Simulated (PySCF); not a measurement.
CH5ClGeO. Atoms are numbered in the order given.

```xyz
9

Ge     0.4277    -0.2324    -0.5093
Cl     0.8460     1.2224     1.0670
O     -1.0447    -1.1454    -0.0700
C     -2.2676    -0.4465     0.1023
H      1.5524    -1.2845    -0.5493
H      0.1939     0.5832    -1.8086
H     -2.2137     0.2931     0.9333
H     -2.5857     0.0943    -0.8208
H     -3.0531    -1.1895     0.3501
```
Charge 0, spin multiplicity 1.

Geometry optimised at PBE-D3(BJ)/def2-SVP. This is a generated structure with no PubChem entry under its InChIKey; it may be hypothetical. The values are those of a single conformer.

Level of theory: CAM-B3LYP/def2-TZVP run with PySCF.

Atomic charges (e):

```json
[
 {"atom": "Ge1", "meta-Löwdin": "0.83", "Löwdin": "0.18", "IAO": "0.92", "Mulliken": "0.51"},
 {"atom": "Cl2", "meta-Löwdin": "-0.33", "Löwdin": "0.06", "IAO": "-0.34", "Mulliken": "-0.31"},
 {"atom": "O3", "meta-Löwdin": "-0.59", "Löwdin": "-0.07", "IAO": "-0.61", "Mulliken": "-0.41"},
 {"atom": "C4", "meta-Löwdin": "-0.11", "Löwdin": "-0.39", "IAO": "-0.18", "Mulliken": "-0.19"},
 {"atom": "H5", "meta-Löwdin": "-0.05", "Löwdin": "-0.05", "IAO": "-0.08", "Mulliken": "0.03"},
 {"atom": "H6", "meta-Löwdin": "-0.07", "Löwdin": "-0.05", "IAO": "-0.10", "Mulliken": "0.01"},
 {"atom": "H7", "meta-Löwdin": "0.10", "Löwdin": "0.10", "IAO": "0.13", "Mulliken": "0.13"},
 {"atom": "H8", "meta-Löwdin": "0.09", "Löwdin": "0.10", "IAO": "0.12", "Mulliken": "0.11"},
 {"atom": "H9", "meta-Löwdin": "0.12", "Löwdin": "0.11", "IAO": "0.15", "Mulliken": "0.13"}
]
```
